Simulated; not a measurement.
Reaction (formal exchange of groups at a C–Ge bond): `N[SiH2][CH2][GeH3]` + `[SiH3]Cl` → `N[SiH2]C[SiH2]Cl` + GeH₄

Program: an electronic-structure code. Geometries: PBE0-D4/def2-TZVP. ΔE: electronic, gas phase. CCSD(T)/CBS is the MP2 limit (def2-TZVPP, def2-QZVPP) plus CCSD(T) − MP2 in def2-TZVPP, frozen cores. This one scheme is used for every species. Functionals use def2-TZVPP. For Ge outer-core shells are correlated without core-valence functions, which leaves a few kJ/mol of doubt a bond. Scalar relativity is left out up to krypton. One conformer a species, not always the lowest.

| level | ΔE (kcal/mol) |
| --- | --- |
| B2PLYP | -5.1 |
| MP2/CBS(def2) | -4.8 |

What does CCSD(T)/CBS give? (An estimate is asked.)

The program gave: -4.9 kcal/mol. The listed levels differ from it by -0.2, 0.1 kcal/mol.

Largest T1 diagnostic among the species: 0.012.

CCSD(T)/CBS has its own doubt, a few kJ/mol and more with outer-core shells, so smaller differences from it don't rank the levels.

Wall-clock times of runs on species here: CCSD(T)/def2-TZVPP single point (4 runs), 2.6 s to 5.6 min each. They ran on 2 to 4 threads of Arm Neoverse V1 or Arm Neoverse V2 (where recorded). Some shared hosts; development build.
